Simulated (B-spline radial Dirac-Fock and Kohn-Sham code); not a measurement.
## Magnetic form factor of the 4d shell of At⁴⁵⁺

System: the At⁴⁵⁺ ion, configuration [Kr] 4d4.

These are calculated numbers from a radial atomic solver; the model is configuration-average Dirac-Fock orbitals. ⟨j_K⟩ is the integral of the 4d radial density with the spherical Bessel function j_K(4πsr), s = sin θ/λ.

| s (Å⁻¹) | ⟨j0⟩ | ⟨j2⟩ | ⟨j4⟩ |
| --- | --- | --- | --- |
| 0 | 1.0000 | 0.0000 | 0.0000 |
| 0.08 | 0.9936 | 0.0026 | 0.0000 |
| 0.1 | 0.9900 | 0.0040 | 0.0000 |
| 0.12 | 0.9856 | 0.0058 | 0.0000 |
| 0.15 | 0.9775 | 0.0090 | 0.0000 |
| 0.18 | 0.9678 | 0.0128 | 0.0001 |
| 0.22 | 0.9522 | 0.0189 | 0.0001 |
| 0.28 | 0.9236 | 0.0301 | 0.0003 |
| 0.34 | 0.8891 | 0.0434 | 0.0007 |
| 0.42 | 0.8352 | 0.0637 | 0.0016 |
| 0.51 | 0.7656 | 0.0891 | 0.0033 |
| 0.63 | 0.6626 | 0.1248 | 0.0072 |
| 0.77 | 0.5356 | 0.1648 | 0.0146 |
| 0.95 | 0.3765 | 0.2066 | 0.0289 |
| 1.16 | 0.2169 | 0.2333 | 0.0515 |
| 1.43 | 0.0748 | 0.2283 | 0.0843 |

Radial moments of the shell: ⟨r²⟩ = 0.1369, ⟨r⁴⟩ = 0.02733, ⟨r⁶⟩ = 0.007155 in powers of bohr.
